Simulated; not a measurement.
All-electron atom: neutral livermorium in [Rn] 5f14 6d9.5 7s2 7p4.5 (fractional occupations, a model configuration). All-electron calculation, scalar-relativistic Kohn-Sham, SCAN, spin-polarised, spherical densities, finite nucleus; open shells are filled with parallel spins first (spin-orbit coupling, left out, can overturn this in heavy ions); meta-GGA in the generalised Kohn-Sham scheme; Fermi nuclear charge, rms radius 6.12 fm (estimated from 0.836 A^(1/3) + 0.57 fm). Program: a radial shooting solver on a logarithmic mesh with Libxc functionals.

Local quantities along the radius. ELF = 1/(1 + alpha^2) is the electron localisation function; alpha = (tau - tau_W)/tau_unif compares the Pauli kinetic energy density with that of the uniform gas (summed over spins); -r V(r) is the screened charge that the Kohn-Sham potential of spin up presents (atomic units); 4 pi r^2 rho is in e/bohr. tau is taken from the large components.

r (bohr)     ELF    alpha  -r V(r)  4 pi r^2 rho
0.0008151  1.000  0.01438    115.3         71.15
0.0009565  1.000  0.01668    115.1         82.19
0.001122   1.000  0.01958    115.0         94.26
0.001317   0.999  0.02328    114.8         107.2
0.001546   0.999  0.02810    114.5         120.9
0.001814   0.999  0.03451    114.3         134.9
0.002129   0.998  0.04319    114.0         148.7
0.002498   0.997  0.05527    113.6         161.6
0.002908   0.995  0.07147    113.2         172.5
0.003413   0.991  0.09621    112.8         181.5
0.004005   0.983   0.1334    112.3         187.2
0.0047     0.965   0.1908    111.7         188.9
0.005515   0.927   0.2809    111.0         186.3
0.006472   0.849   0.4225    110.3         179.8
0.007595   0.712   0.6368    109.3         170.7
0.008913   0.537   0.9280    107.9         161.3
0.01038    0.400    1.224    107.3         155.1
0.01218    0.335    1.410    105.8         154.8
0.01429    0.357    1.342    104.2         163.4
0.01677    0.459    1.086    102.5         181.5
0.01968    0.600   0.8159    101.0         206.1
0.02309    0.712   0.6367    98.72         230.2
0.0271     0.758   0.5651    96.40         245.1
0.0318     0.733   0.6040    93.85         244.1
0.03702    0.628   0.7690    90.86         228.6
0.04345    0.456    1.091    87.82         206.7
0.05099    0.351    1.361    84.50         194.2
0.05983    0.395    1.238    80.67         202.4
0.07021    0.553   0.8988    76.95         226.7
0.0824     0.678   0.6895    72.88         245.9
0.09669    0.677   0.6913    68.42         238.5
0.1135     0.529   0.9432    63.36         205.7
0.1321     0.365    1.319    59.07         176.1
0.155      0.382    1.272    54.01         171.8
0.1819     0.573   0.8638    49.34         188.7
0.2135     0.696   0.6614    44.45         192.1
0.2505     0.652   0.7311    39.52         160.2
0.294      0.430    1.151    35.15         112.7
0.345      0.295    1.546    30.30         84.36
0.4049     0.450    1.105    25.84         81.98
0.4713     0.633   0.7610    22.54         84.67
0.5531     0.633   0.7615    18.66         75.54
0.6491     0.518   0.9653    15.05         57.41
0.7617     0.436    1.137    12.26         41.66
0.8939     0.466    1.071    9.747         31.66
1.049      0.541   0.9207    7.813         24.69
1.231      0.554   0.8978    5.932         18.44
1.445      0.499    1.002    4.620         12.94
1.682      0.449    1.107    3.628         8.966
1.973      0.443    1.122    2.709         6.100
2.316      0.486    1.029    2.125         4.197
2.718      0.571   0.8665    1.780         2.855
3.189      0.589   0.8354    1.458         1.821
3.743      0.552   0.9005    1.130         1.042
4.392      0.407    1.206   0.7660        0.5128
5.154      0.231    1.825   0.1869        0.2104
6          0.087    3.248   0.1404       0.07377
7.041      0.020    7.067   0.1910       0.01931
8.263      0.003    18.62   0.1361      0.003855
9.697      0.000    60.16  0.07094     0.0005700

On this mesh the ELF has minima near r = 0.012, 0.051, 0.13, 0.34, 0.76, 2.0 bohr, which separate the shells, and maxima near 0.027 (0.76), 0.082 (0.68), 0.21 (0.70), 0.47 (0.63), 1.2 (0.55), 3.2 (0.59).

The run behind this needed 0.47 s on one thread (processor not recorded).
